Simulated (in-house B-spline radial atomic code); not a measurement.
Atomic self-consistent-field run: Bk IV (Bk3+) (an excited or competing configuration). Level of theory: Dirac-Hartree-Fock, average of the jj configuration, Fermi nucleus of rms radius 5.81532 fm; calculated with a B-spline radial code for spherical atoms.

In the input, a minus or plus after the letter marks the j = l - 1/2 or j = l + 1/2 subshell.

Command:
```bash
python run_scf.py task.json out
```
Settings (nuclear radius in fm, mass in u):
```
Z                97
configuration    1s2 2s2 2p6 3s2 3p6 3d10 4s2 4p6 4d10 4f14 5s2 5p6 5d10 5f-1 5f+7 6s2 6p6
hamiltonian      dirac
method           hf
spin_polarised   False
nucleus          fermi
rms_radius       5.81532
atomic_mass      247.07031
speed_of_light   137.035999084
```

Output (hartree, bohr):
```
 radial grid: 77 intervals, B-splines of order 8, outer radius 51.8919 bohr

 iter        energy (Eh)    residual
    1      -32157.716812    2.19e+00
    2      -32173.741016    6.14e-01
    3      -32181.358421    1.81e-01
    4      -32182.013903    6.08e-02
    5      -32182.087963    1.75e-02
    6      -32182.098052    6.26e-03
    7      -32182.099160    1.53e-03
    8      -32182.099250    3.52e-04
    9      -32182.099255    3.24e-05
   10      -32182.099255    6.91e-06
   11      -32182.099255    3.75e-07

 total energy                    -32182.09925
 kinetic                           40550.4319
 electron-nucleus                 -84039.3905
 electron-electron                 11306.8593

 first-order corrections (not in the total)
   Gaunt                            51.0669
   retardation                      -5.3506
   frequency dependence             -1.3014
   self-energy                      42.8233
   Uehling                         -11.6226
   Wichmann-Kroll                    0.6552
   recoil                            0.0395

 orbital      occ     eigenvalue          <r>       <r^2>       <1/r>       r_max    small
 1s1/2      2.000     -4872.3812    0.0126022 0.000224826     135.015    0.007362  1.44e-01
 2s1/2      2.000      -936.9675    0.0520073  0.00327965      34.568     0.04469  3.44e-02
 2p1/2      2.000      -904.3064      0.04183  0.00223577     34.5197     0.03144  3.45e-02
 2p3/2      4.000      -720.5070    0.0527284  0.00339175     24.2245       0.041  2.86e-02
 3s1/2      2.000      -244.6149     0.135647   0.0212324     12.5068      0.1265  1.19e-02
 3p1/2      2.000      -229.7121     0.127125   0.0189938     12.4087      0.1168  1.19e-02
 3p3/2      4.000      -186.3885     0.146583   0.0250186     9.68805      0.1355  1.01e-02
 3d3/2      4.000      -163.2145     0.126178   0.0186942     9.57152      0.1039  9.97e-03
 3d5/2      6.000      -154.7940     0.131855   0.0202871     9.05207      0.1089  9.55e-03
 4s1/2      2.000       -66.7781     0.293441   0.0973258     5.35366      0.2808  4.39e-03
 4p1/2      2.000       -59.9006     0.291046   0.0965238     5.24321      0.2765  4.29e-03
 4p3/2      4.000       -48.1692     0.327514    0.121894     4.33882      0.3116  3.66e-03
 4d3/2      4.000       -37.2869      0.32241    0.119734     4.15638      0.2989  3.43e-03
 4d5/2      6.000       -35.1680     0.333258     0.12771     3.97479       0.309  3.27e-03
 4f5/2      6.000       -20.7976     0.318518     0.11807      3.7128      0.2604  2.91e-03
 4f7/2      8.000       -20.2744     0.323472    0.121643     3.64802      0.2645  2.85e-03
 5s1/2      2.000       -16.5704     0.605653    0.409851     2.38415      0.5772  1.44e-03
 5p1/2      2.000       -13.6662     0.625622    0.439297     2.27742      0.5906  1.35e-03
 5p3/2      4.000       -10.8060     0.703135    0.554717     1.93888       0.661  1.12e-03
 5d3/2      4.000        -6.3619     0.773792    0.679712     1.72394      0.7038  9.18e-04
 5d5/2      6.000        -6.1112     0.804774    0.735537     1.64471      0.7287  8.55e-04
 5f5/2      1.000        -1.4330      1.13215     1.54136     1.16365        0.88  4.59e-04
 5f7/2      7.000        -1.4291      1.15416     1.60062     1.13871      0.8965  4.42e-04
 6s1/2      2.000        -3.4310      1.33606     1.99488     1.00192       1.221  3.52e-04
 6p1/2      2.000        -2.4522      1.46879     2.42072    0.900785       1.318  2.90e-04
 6p3/2      4.000        -1.9716      1.68551     3.18585    0.764732       1.505  2.21e-04
```

Time taken, with all properties: 2.1 s on 1 thread of Arm Neoverse V1, on a shared host.

For the Dirac Hamiltonian the kinetic term is c α·p + (β - 1)c².
